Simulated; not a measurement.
Harmonic frequencies (cm⁻¹) at PBE0-D4/def2-TZVP from the program: 158, 179, 241, 370, 391, 428, 620, 644, 650, 808, 859, 909, 1080, 1297, 1332, 1767, 2262, 3857.

Each molecule was computed in one conformer, which needn't be the lowest.

Problem. Which molecule is it?
A. `OC1=C(F)[SiH]1F`
B. `N#CC[SiH3]`
C. `F[B](F)[AlH2]`
D. `F[Si@@H]1O[C@H]1[SiH3]`

Solution. A.

Wall-clock times of runs on species here: PBE0-D4/def2-TZVP vibrational analysis (4 runs), 54 s to 1.8 min each. They ran on 2 to 4 threads of AMD EPYC 7B13 or Arm Neoverse V1 (where recorded). Some shared hosts; development build.
